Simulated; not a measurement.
Task: The mean radii <r> (bohr) of the occupied orbitals of an atom or ion are listed with their occupations. All-electron calculation, Dirac Kohn-Sham, PBE, spin-unpolarised, spherical densities, finite nucleus; Fermi nuclear charge, rms radius of each element as measured or else 0.836 A^(1/3) + 0.57 fm. Program: a radial shooting solver on a logarithmic mesh with Libxc functionals.

orbital  occ.      <r>
1s1/2       2  0.01281
2s1/2       2  0.05290
2p1/2       2  0.04254
2p3/2       4  0.05333
3s1/2       2   0.1380
3p1/2       2   0.1292
3p3/2       4   0.1486
3d3/2       4   0.1278
3d5/2       6   0.1334
4s1/2       2   0.2987
4p1/2       2   0.2961
4p3/2       4   0.3337
4d3/2       4   0.3287
4d5/2       6   0.3397
4f5/2       6   0.3250
4f7/2       8   0.3303
5s1/2       2   0.6140
5p1/2       2   0.6350
5p3/2       4   0.7142
5d3/2       4   0.7880
5d5/2       6   0.8152
6s1/2       2    1.330
6p1/2       2    1.465
6p3/2       4    1.683
5f5/2       6    1.150
7p1/2       2    3.622

Name the element and its charge. Open shells, if any, fill j = l - 1/2 first.

Result: Z = 96, curium, charge +2: Cm2+ in [Rn] 5f6 7p2. The 1s radius gives Z: for a bare nucleus <r> = (2 gamma + 1)/(2Z) with gamma = sqrt(1 - (Z/c)^2), 0.01264 bohr for Z = 96, and screening makes it slightly larger (0.01281 here). The occupations add up to 94, and the charge is Z minus that.

Cost: the calculation behind this took 0.18 s (wall time) on one thread of Arm Neoverse V2. The host was shared with other jobs, which can slow a run.
